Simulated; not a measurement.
Reactions of `CCCCC`.

Calculated with an electronic-structure code (gas phase, PBE0-D4/def2-TZVP geometries, no zero-point term in ΔE). CCSD(T)/CBS is the MP2 limit (def2-TZVPP, def2-QZVPP) plus CCSD(T) − MP2 in def2-TZVPP, frozen cores. This one scheme is used for every species. Elements past krypton have def2 core potentials. For Cd, In, Se outer-core shells are correlated without core-valence functions, which leaves a few kJ/mol of doubt a bond. Scalar relativity is left out up to krypton. One conformer a species, not always the lowest.

Task: Order these by ΔE at CCSD(T)/CBS, lowest first. (Best estimate.)
A. `CCCCC` + `FC1=C[SiH2]1` → `CC1=C(F)[SiH2]1` + `CCCC`
B. `CCCCC` + `COC(=O)O` → `CCOC(=O)OC` + `CCC`
C. `CCCCC` + `[OH][Cd][OH]` → `C[O][Cd][OH]` + `CCCC`
D. `CCCCC` + `BN` → `CCCBN` + `CC`
E. `CCCCC` + `[SeH][InH2]` → `C[Se][InH2]` + `CCCC`

Result: D (-31.6 kJ/mol), A (-17.7 kJ/mol), E (+9.9 kJ/mol), B (+29.8 kJ/mol), C (+66.2 kJ/mol).

Largest T1 diagnostic: 0.017, for `C[O][Cd][OH]`.

Wall times of runs on species here: PBE0-D4/def2-TZVP vibrational analysis (10 runs), 9 s to 7.5 min each. They ran on 2 to 4 threads of various AMD EPYC and Arm Neoverse processors (where recorded). Some shared hosts; development build.
